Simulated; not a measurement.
Breaking the Si1–Cl2 bond in ClH3Si (SMILES [SiH3]Cl) (multiplicity 1 held, fragments rigid). Energies count from the point at 2.066 Å.
Geometry at that point (charge 0, multiplicity 1):
```xyz
5

Si    -0.991    -0.034    -0.027
Cl     1.073     0.037     0.029
H     -1.397    -1.012    -1.055
H     -1.496     1.310    -0.365
H     -1.481    -0.450     1.302
```

R- and RO- levels are restricted; in cc, def2 and unpolarised 6-31G sets they are followed outwards from rest. Unrestricted levels (U-) break spin symmetry where that is lower. Active spaces are followed from a long bond inwards. Curves can end on different states.

Cores are frozen in the correlated methods.

Codes used: unnamed code (Gaussian orbitals). Each number belongs to the level named beside it.

```
level                                      energy at R = 6.612 Å (eV)
-----------------------------------------  --------------------------
R-HF/cc-pV(D+d)Z                                                7.329
U-HF/cc-pV(D+d)Z                                                3.532
R-SCS-MP2/cc-pV(D+d)Z                                               …
R-CCSDT/cc-pV(D+d)Z                                             4.361
R-CCSDT(Q)/cc-pV(D+d)Z                                          3.959
CASSCF(6,4)/cc-pV(D+d)Z                                         3.984
FIC-NEVPT4(SD) on CASSCF(6,4)/cc-pV(D+d)Z                       4.301
FIC-MRCISD on CASSCF(6,4)/cc-pV(D+d)Z                           4.276
FIC-MRCISD+Q on CASSCF(6,4)/cc-pV(D+d)Z                         4.299
```

At this distance restricted coupled cluster ends slightly above the NEVPT4 and MRCI values (R-CCSDT) or drops well below them (R-CCSDT(Q)): the drop is a failure of the perturbative correction on a closed-shell reference, and none of the R- values should be taken as the bond's true energy.

Q: Some entries are withheld; supply them.

A: 
- R-SCS-MP2/cc-pV(D+d)Z, energy at R = 6.612 Å (eV): 5.282

Doubts at one or more of the structures used: a restricted determinant that unrestricted orbitals would lower (R-HF/cc-pV(D+d)Z, R-SCS-MP2/cc-pV(D+d)Z, R-CCSDT/cc-pV(D+d)Z, R-CCSDT(Q)/cc-pV(D+d)Z); a spin-contaminated determinant (U-HF/cc-pV(D+d)Z); other coupled-cluster roots lie near (R-CCSDT/cc-pV(D+d)Z, R-CCSDT(Q)/cc-pV(D+d)Z); T1 above 0.05 (R-CCSDT/cc-pV(D+d)Z, R-CCSDT(Q)/cc-pV(D+d)Z); active orbitals that take no part (CASSCF(6,4)/cc-pV(D+d)Z, FIC-NEVPT4(SD) on CASSCF(6,4)/cc-pV(D+d)Z, FIC-MRCISD on CASSCF(6,4)/cc-pV(D+d)Z, FIC-MRCISD+Q on CASSCF(6,4)/cc-pV(D+d)Z).

The program is a code for electronic structure.
